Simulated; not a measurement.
Results of a calculation; reference values are marked as such.
Exchange energies: the exact (Fock) value of the Kohn-Sham orbitals and density-functional approximations, in hartree. Species: Re [Xe] 4f14 5d5 6s2; N [He] 2s2 2p3; Ge4+ [Ar] 3d10; Fe3+ [Ar] 3d5; Cd [Kr] 4d10 5s2. Level of theory: non-relativistic Kohn-Sham, LDA (Slater exchange, Perdew-Wang correlation), spin-polarised, spherical densities, point nucleus (a radial shooting solver on a logarithmic mesh with Libxc functionals). Every spin shell is full or empty, so the densities are truly spherical. Functionals are evaluated on that one density, not self-consistently.

functional        Re         N      Ge4+      Fe3+        Cd
exact       -309.829  -6.54345  -76.2698  -53.5829  -148.688
LDA          -298.04   -5.8570   -71.861   -50.098   -141.44
B88          -310.40   -6.5472   -76.383   -53.623   -148.80
PBE          -309.12   -6.5040   -76.001   -53.347   -148.13
PBEsol       -304.47   -6.2602   -74.314   -52.033   -145.35
revPBE       -309.40   -6.5588   -76.177   -53.499   -148.34
RPBE         -309.51   -6.5754   -76.236   -53.551   -148.42
OPTX         -315.81   -6.5481   -76.959   -53.882   -150.52
WC           -308.20   -6.3986   -75.534   -52.948   -147.47
AM05         -298.69   -5.9814   -72.275   -50.460   -141.94
SCAN         -310.29   -6.5547   -76.486   -53.736   -149.00
r2SCAN       -309.56   -6.5468   -76.299   -53.595   -148.60
MS2          -308.09   -6.5769   -76.009   -53.477   -147.89
Tao-Mo       -307.57   -6.5731   -75.843   -53.352   -147.57
TASK         -304.22   -6.3800   -74.432   -52.157   -145.36

Time and hardware: 5 timed runs behind this took 0.15 to 0.44 s of wall time each (median 0.22 s), on one thread (processor not recorded).
